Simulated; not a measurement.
Sm19+, 43 electrons, occupied as [Kr] 4d6.75 4f0.25 (fractional occupations, a model configuration).

Calculated with a radial shooting solver on a logarithmic mesh with Libxc functionals: Dirac Kohn-Sham, PBE, spin-unpolarised, spherical densities, finite nucleus; open shells fill j = l - 1/2 first; Fermi nuclear charge, rms radius 5.0819 fm.

Energy parts (eV):
part                      energy
total                 -280177.72
kinetic                304098.78
electron-nucleus      -665138.01
Hartree                 86800.78
exchange-correlation    -5939.27

Orbitals (lengths in bohr, moments of r in powers of bohr):
orbital	occ.	eigenvalue (eV)	<r>	<r^4>	<1/r>	<r^2>
1s1/2	2	-47118.25	0.02274	1.318e-06	68.81	0.0007049
2s1/2	2	-8108.150	0.09649	0.0002113	16.35	0.01105
2p1/2	2	-7711.526	0.08072	0.0001314	16.33	0.008047
2p3/2	4	-7108.653	0.08735	0.0001695	14.56	0.009289
3s1/2	2	-2154.291	0.2538	0.008206	5.963	0.07372
3p1/2	2	-1984.022	0.2434	0.007495	5.878	0.06885
3p3/2	4	-1861.097	0.2559	0.009044	5.432	0.07591
3d3/2	4	-1566.567	0.2275	0.006602	5.305	0.06089
3d5/2	6	-1539.822	0.2314	0.006995	5.193	0.06286
4s1/2	2	-780.5801	0.5535	0.1678	2.610	0.3445
4p1/2	2	-713.2130	0.5603	0.1819	2.524	0.3553
4p3/2	4	-682.3096	0.5828	0.2117	2.383	0.3840
4d3/2	4	-570.1272	0.5947	0.2462	2.227	0.4049
4d5/2	2.75	-563.9959	0.6014	0.2568	2.194	0.4139
4f5/2	0.25	-430.1383	0.6058	0.2954	1.938	0.4226
4f7/2	0	-428.9109	0.6085	0.2998	1.928	0.4260
5s1/2	0	-387.2526	1.042	1.968	1.351	1.209
5p1/2	0	-359.4934	1.075	2.255	1.301	1.290
5p3/2	0	-349.0457	1.106	2.525	1.250	1.366
5d3/2	0	-303.3268	1.171	3.268	1.165	1.542
5d5/2	0	-301.1990	1.179	3.364	1.154	1.565
5f5/2	0	-249.0640	1.261	4.663	1.039	1.811
5f7/2	0	-248.5915	1.264	4.704	1.035	1.819

The highest occupied level is 4f5/2 at -430.14 eV. Summed over all electrons, <r^2> = 7.085 bohr^2, which gives a Langevin (diamagnetic) susceptibility term of -5.61 x 10^-6 cm^3/mol.

Run on one thread of a shared host, so times are rough (Arm Neoverse N1): 0.18 s of CPU time, 0.18 s wall, 14 iterations on 2189 mesh points.
